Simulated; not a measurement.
Problem. Neutral neptunium, 93 electrons, occupied as [Rn] 5f4.5 6d1 7s1.5 (fractional occupations, a model configuration). Method: Dirac Kohn-Sham, PBE, spin-unpolarised, spherical densities, finite nucleus; open shells fill j = l - 1/2 first; Fermi nuclear charge, rms radius 5.7436 fm; computed with a radial shooting solver on a logarithmic mesh with Libxc functionals. Some entries of the table are withheld. Estimate them.

orbital  occ.  eigenvalue (eV)  <1/r> (bohr^-1)  r(max) (bohr)
1s1/2       2        -118732.1            124.8       0.007972
2s1/2       2        -22265.80            31.65        0.04778
2p1/2       2        -21501.79            31.64        0.03397
2p3/2       4        -17463.16            23.08        0.04303
3s1/2       2        -5639.011            11.51         0.1349
3p1/2       2        -5286.042            11.42         0.1247
3p3/2       4        -4352.909            9.158         0.1427
3d3/2       4        -3787.182            9.062         0.1097
3d5/2       6        -3598.917            8.610         0.1144
4s1/2       2        -1444.437            4.934         0.3001
4p1/2       2        -1283.796            4.827         0.2958
4p3/2       4        -1039.204            4.049         0.3305
4d3/2       4        -781.6557            3.870         0.3181
4d5/2       6        -736.8006            3.712         0.3281
4f5/2       6        -398.1878            3.449         0.2784
4f7/2       8        -386.3899            3.389         0.2827
5s1/2       2        -320.6033            2.195         0.6221
5p1/2       2        -257.5828              (1)         0.6392
5p3/2       4        -199.0142              (2)         0.7111
5d3/2       4              (3)            1.572         0.7668
5d5/2       6              (4)            1.512         0.7903
6s1/2       2         -47.3920           0.9197          1.325
6p1/2       2         -29.2778           0.8108          1.447
6p3/2       4         -20.0091           0.6859          1.648
7s1/2     1.5          -3.8537           0.3012          3.524
5f5/2     4.5          -2.4110           0.9404          1.018
6d3/2       1          -1.8152           0.3881          2.386
5f7/2       0          -1.5111           0.9058          1.040
6d5/2       0          -1.3954           0.3564          2.548

Solution. 
(1) 5p1/2 <1/r> (bohr^-1): 2.085
(2) 5p3/2 <1/r> (bohr^-1): 1.795
(3) 5d3/2 eigenvalue (eV): -106.3279
(4) 5d5/2 eigenvalue (eV): -97.6285

The run behind this needed 0.2 s of wall time on one thread (processor not recorded).
